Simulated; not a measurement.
Kinetic energies: the exact non-interacting value of the Kohn-Sham orbitals and orbital-free approximations, as 100 (|E| - |E exact|)/|E exact|, negative where the magnitude is too small. Species: No2+ [Rn] 5f14; Cu [Ar] 3d10 4s1; Cs+ [Xe]; Rn13+ [Xe] 4f14 5d5. All-electron calculation, non-relativistic Kohn-Sham, LDA (Slater exchange, Perdew-Wang correlation), spin-polarised, spherical densities, point nucleus. Program: a radial shooting solver on a logarithmic mesh with Libxc functionals. Every spin shell is full or empty, so the densities are truly spherical. Functionals are evaluated on that one density, not self-consistently.

functional,No2+,Cu,Cs+,Rn13+
exact (hartree),32774.5,1635.99,7546.60,21803.9
Thomas-Fermi,-4.26,-6.46,-5.17,-4.51
von Weizsacker,-67.41,-50.14,-59.76,-65.36
TF + vW,+28.33,+43.39,+35.07,+30.13
TF + vW/9,-0.64,-0.92,-0.70,-0.66
TF + vW/5,+2.26,+3.51,+2.88,+2.42
LC94,+0.04,-0.16,+0.04,+0.03
APBEK,+0.05,-0.07,+0.09,+0.05
revAPBEK,+0.17,+0.18,+0.26,+0.19
Perdew 92,-0.63,-0.91,-0.69,-0.66
Thakkar,-0.84,-0.59,-0.63,-0.79
Pearson,-0.76,-1.36,-0.92,-0.81
LKT,+14.52,+23.57,+18.44,+15.55
PG1,+11.29,+18.66,+14.46,+12.12
Ernzerhof,-0.45,-0.53,-0.44,-0.46

Timing: 4 timed runs behind this needed 0.22 to 0.37 s of wall time each, on one thread (processor not recorded).
